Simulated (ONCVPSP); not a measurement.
## Cutoff test, Lr, ONCV

* Element: lawrencium (Lr)
* Generator: ONCVPSP 4.0.1
* Type: optimised norm-conserving Vanderbilt (ONCV)
* Functional: PBE
* Relativity: fully relativistic
* Frozen core: [Xe] 4f14 5d10
* Valence charge: 25
* Reference configuration: 5f13 6s2 6p6 6d1 7s2 7p1
* Partial waves: 6s+7s: rc 1.60 bohr, ncon 4, nbas 9, qcut 6.2 1/bohr, 2 projectors; 6p+7p: rc 2.60 bohr, ncon 5, nbas 9, qcut 6.6 1/bohr, 2 projectors; 6d: rc 2.00 bohr, ncon 4, nbas 8, qcut 4.2 1/bohr, 1 projector; 5f: rc 1.20 bohr, ncon 4, nbas 9, qcut 11.7 1/bohr, 1 projector
* Local potential: polynomial inside 0.95 bohr (lpopt 2, dvloc0 0 Ha)
* Core correction: none

Open shells are filled in proportion to 2j + 1.

For each optimised wave give the share of its norm inside rc, the residual kinetic energy above qcut (Ha) and the cutoffs (Ha) for errors of 10, 1, 0.1 and 0.01 mHa per electron.

| wave | norm inside rc | residual KE | 10 mHa | 1 mHa | 0.1 mHa | 0.01 mHa |
| --- | --- | --- | --- | --- | --- | --- |
| 6s | 0.880 | 3.7e-04 | 14.0 | 17.5 | 55.3 | 95.5 |
| 7s | 0.049 | 1.5e-04 | 11.9 | 16.3 | 20.6 | 50.0 |
| 6p j=3/2 | 0.960 | 4.6e-08 | 5.2 | 11.3 | 15.1 | 17.6 |
| 7p j=3/2 | 0.048 | 1.7e-08 | 3.5 | 5.6 | 12.7 | 16.1 |
| 6p j=1/2 | 0.992 | 4.8e-09 | 8.4 | 10.8 | 12.9 | 14.6 |
| 7p j=1/2 | 0.129 | 2.0e-08 | 5.9 | 8.3 | 10.3 | 12.0 |
| 6d j=5/2 | 0.319 | 1.2e-04 | 5.3 | 7.1 | 9.7 | 46.5 |
| 6d j=3/2 | 0.389 | 3.8e-04 | 6.1 | 8.1 | 10.2 | 23.9 |
| 5f j=7/2 | 0.754 | 5.9e-04 | 57.0 | 65.9 | 180.2 | 252.7 |
| 5f j=5/2 | 0.777 | 7.0e-04 | 57.6 | 66.5 | 210.5 | 256.4 |

The occupied waves need 67 Ha and 210 Ha for 1 and 0.1 mHa. Note: ghosts flagged at negative energy: s at -1.84 eV; GHOST(+) flagged for d5/2 at 52.9 eV, p3/2 at 64.5 eV, p1/2 at 117.1 eV. A true bound ghost makes a file unfit for plane-wave use.

Timing: the ONCVPSP run behind this took 13 s on one thread (processor not recorded).
